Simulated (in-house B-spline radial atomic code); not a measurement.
## RPA and G0W0 on r2SCAN: the radium ion Ra⁺

Configuration [Rn] 7s1, highest spin, mean-field start r2SCAN. Computed with an all-electron radial atomic-structure program (B-spline basis): all electrons, scalar-relativistic (spin-free one-electron X2C), finite nucleus, each spin shell either full or empty, empty states to l = 9 with an (l + 1/2)⁻⁴ tail; G0W0 by contour deformation at full frequency.

Without the two-electron picture change, the correlation of inner shells comes somewhat too large for so heavy an element.

RPA overbinds a lone outer s electron by self-correlation, and G0W0 tends to as well.

Command:
```bash
python run_gw.py task.json out
```
Settings (radii: box in bohr, nucleus in fm):
```
Z                        88
electrons                87
configuration            [Rn] 7s1
hamiltonian              x2c
method                   r2scan
lmax                     9
rms_radius               5.7211
spin_polarised           True
box_radius               23.78
intervals                69
ion_configuration        [Xe] 4f14 5d10 6s2 6p6
```

Cost of the run: 22 s on 1 thread of Arm Neoverse N1, on a shared host.

Energies (hartree):

| term | value |
| --- | --- |
| mean-field total | -24981.23188 |
| Hartree-Fock functional on these orbitals | -24974.45443 |
| direct second order | -8.7749 |
| second-order exchange | 2.1632 |
| SOSEX correction | 2.0408 |

(1) What is the RPA correlation energy, and what remains with SOSEX?

Quasi-particle levels (eV):

```
  level  occupied  mean field  Σx - vxc     Σc  QP weight    G0W0
  7s up       yes      -8.030     -1.44      ?          ?       ?
7s down        no      -6.230      2.34  -1.62      0.845  -5.510
```

G0W0 = mean field + (Σx - vxc) + Σc, with Σc (partial-wave tail included) taken at the quasi-particle energy. Only the outer levels were computed. Levels of low weight are left out.

(2) Where does G0W0 put 7s up?

(3) What does it cost to remove one electron (to [Xe] 4f14 5d10 6s2 6p6) by differences of total energies, each species on its own start (correlation terms add to the Hartree-Fock functional)?

Answers

(1) RPA gives -7.7377 hartree (-2.42 eV per electron); RPA + SOSEX gives -5.6969, and the second-order doubles -6.6117 hartree (no singles). RPA lacks exchange-type terms and so overcorrelates at short range.

(2) At -10.569 eV, with Σc = -1.10 eV and a quasi-particle weight of 0.916. The tabulated removal energy is 10.147 eV (NIST, measured); the calculation leaves out spin-orbit coupling, Breit and QED terms, and what these don't explain is the method's own error.

(3) r2SCAN 9.939 eV, Hartree-Fock functional 9.413 eV, + RPA 10.527 eV, + RPA + SOSEX 10.039 eV, + second order 10.619 eV. Tabulated: 10.147 eV (NIST, measured); the calculation leaves out spin-orbit coupling, Breit and QED terms, and what these don't explain is the method's own error.
